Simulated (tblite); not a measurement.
Species: C6H12FP.
Cartesian coordinates in Å at the GFN2-xTB level; atoms count from 1:
```
atom  x, y, z in Å
C1     2.590    0.164    0.747
P2     0.848   -0.310    1.146
C3     0.448   -1.275   -0.396
C4    -1.065   -1.363   -0.573
C5    -1.683    0.006   -0.837
C6    -1.463    0.958    0.333
F7    -2.120    2.151    0.060
C8     0.007    1.251    0.579
H9     2.926    0.904    1.470
H10    3.222   -0.717    0.839
H11    2.678    0.572   -0.259
H12    0.908   -0.796   -1.266
H13    0.872   -2.277   -0.292
H14   -1.299   -2.026   -1.410
H15   -1.510   -1.794    0.327
H16   -1.243    0.449   -1.734
H17   -2.757   -0.094   -1.006
H18   -1.934    0.564    1.244
H19    0.101    2.012    1.359
H20    0.469    1.633   -0.336
```

Computed with GFN2-xTB (tblite): harmonic, unscaled wavenumbers at the GFN2-xTB geometry, gas phase. This tight-binding method is rough: wavenumbers can miss measured ones by several per cent, in bad cases by 10 to 20. One conformer, not necessarily the lowest.

Harmonic wavenumbers (cm⁻¹): 123.0, 129.4, 152.3, 212.0, 249.1, 303.0, 319.0, 342.7, 358.0, 458.8, 502.9, 680.2, 737.6, 758.9, 781.9, 829.7, 862.8, 882.9, 890.5, 914.8, 972.6, 1004.2, 1024.4, 1038.3, 1099.2, 1131.4, 1177.5, 1187.0, 1203.6, 1227.6, 1268.1, 1284.9, 1312.8, 1319.4, 1343.8, 1346.1, 1436.9, 1442.9, 1444.6, 1455.2, 1482.4, 1491.4, 2896.8, 2927.3, 2936.3, 2957.6, 2960.6, 2963.5, 2971.1, 2978.1, 2989.9, 2990.6, 3014.8, 3018.4.

A = 2615, B = 1285, C = 959.6 MHz; mass 134.066 u (most abundant isotopes); point group C1, symmetry number 1.

Problem. Zero-point energy?

Solution. Half the sum of the wavenumbers: 36894 cm⁻¹ = 105.49 kcal/mol.

Problem. Give the ideal-gas entropy at 298.15 K and 1 bar in the rigid-rotor, harmonic-oscillator model (classical rotation).

Solution. Translation 40.62, rotation 28.99, vibration 21.60: S = 91.2 cal/(mol K).

Problem. And Cp and H(298.15 K) − H(0)?

Solution. Cp = 36.24 cal/(mol K), of which vibrations give 28.29 (their classical limit is 54 R = 107.3); H(298.15 K) − H(0) = 6.20 kcal/mol without the zero-point energy, 3.83 from vibrations.

Problem. Blend soft modes into free rotors: weight 1/[1 + (100 cm⁻¹/ν̃)⁴] for the oscillator and the rest for a rotor with moment μB/(μ + B), μ = h/(8π²ν), B = 10⁻⁴⁴ kg m². What vibrational entropy results?

Solution. 21.38 cal/(mol K) in place of 21.60, which changes −T·S at 298.15 K by +0.07 kcal/mol.

Problem. What must be added to the electronic energy to get the Gibbs energy at 298.15 K and 1 bar?

Solution. ZPE + [H(298.15 K) − H(0)] − T·S = 105.49 + 6.20 − 27.19 = 84.50 kcal/mol.

Hindered rotation and anharmonicity are outside this model. Other conformers, if any are populated, would add a mixing term that is left out. The structure is chiral; the term R ln 2 for an equal mix with its mirror image is left out.

Hardware: an Arm Neoverse V2 with one thread, no GPU, on a shared host. This covers the Hessian and the dipole derivatives.
